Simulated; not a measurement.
Isoelectronic series with 82 electrons, each ion in its NIST ground configuration. Method: Dirac Kohn-Sham, PBE, spin-unpolarised, spherical densities, finite nucleus; open shells fill j = l - 1/2 first; Fermi nuclear charge, rms radius of each element as measured or else 0.836 A^(1/3) + 0.57 fm; computed with a radial shooting solver on a logarithmic mesh with Libxc functionals. Total energies (hartree) and orbital eigenvalues (hartree):

ion    configuration  E (hartree)      6s1/2      5d5/2      5d3/2
Pb          [Hg] 6p2  -20922.7091   -0.41247   -0.70036   -0.79497
At3+        [Hg] 6p2  -22917.6218   -1.70564   -2.45479   -2.59997
Ra6+        [Hg] 6p2  -25031.0823   -3.44504   -4.77162   -4.97979
Pu12+       [Hg] 6p2  -29634.0736   -8.03692  -10.75908  -11.13572
Bk15+       [Hg] 5f2  -32135.9403  -10.68039  -14.05607  -14.53234
Fm18+       [Hg] 5f2  -34780.6689  -13.83268  -18.02264  -18.62434
Lr21+       [Hg] 5f2  -37576.6764  -17.34486  -22.38187  -23.12966

Estimate the row of Pa9+ ([Hg] 6p2).

Answer. E (hartree) -27268.6185; 6s1/2 -5.56228; 5d5/2 -7.55202; 5d3/2 -7.83683.

Timing: 8 timed runs behind this needed 0.17 to 0.19 s of wall time each (median 0.18 s), on one thread (processor not recorded).
